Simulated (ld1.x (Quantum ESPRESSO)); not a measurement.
**LDA (PZ) TM dataset for F, scalar-relativistic all-electron reference.**

ld1.x (Quantum ESPRESSO) 7.5 input, shortened:

```
&input
   title='F', zed=9., rel=1, dft='PZ', iswitch=3,
   config='[He] 2s2 2p5 3d-2'
 /
 &inputp
   pseudotype=2, tm=.true., lloc=0,
   nlcc=.false.
 /
3
2P  2  1   5.00   0.00  0.95  0.95  0.0
3D  3  2  -2.00   0.40  0.90  0.90  0.0
2S  1  0   2.00   0.00  1.28  1.28  0.0
 &test
   configts(1)='2s2 2p5'
 /
```

All-electron outer shells of the reference configuration (LDA (PZ), scalar-relativistic, ld1.x):

| shell | level (eV) | outermost node (bohr) | outermost maximum (bohr) |
| --- | --- | --- | --- |
| 1s | -658.96 | – | 0.12 |
| 2s | -29.65 | 0.24 | 0.77 |
| 2p | -11.29 | – | 0.71 |

**Question.** Estimate the cutoffs (Ry, on a coarse ladder) from which the occupation-weighted sum of valence levels, in a spherical-Bessel basis at the reference potential, stays within 10 and 1 mRy of its value at 400 Ry.

**Answer.** 140 Ry and 230 Ry.

**Question.** Does the potential have ghost states?

**Answer.** No extra level below or beside the all-electron valence levels (p, d, s tested).

**Question.** Which valence shell sets the plane-wave cutoff?

**Answer.** 2p: its level needs 140 Ry to come within 1 mRy, against 50 Ry for 2s.

**Question.** Tests: 2s2 2p4; 2s2 2p3; 2s2 2p2; 2s1 2p5; 2s1 2p6; 2s2 2p1; 2s2 2p5.3. Which has the largest error in its energy relative to the reference configuration, and how large is it?

**Answer.** 2s2 2p1, with +1361 meV (all-electron minus pseudo) on +204.67 eV.

The calculation behind this needed 1.2 s of wall time on one thread (processor not recorded).
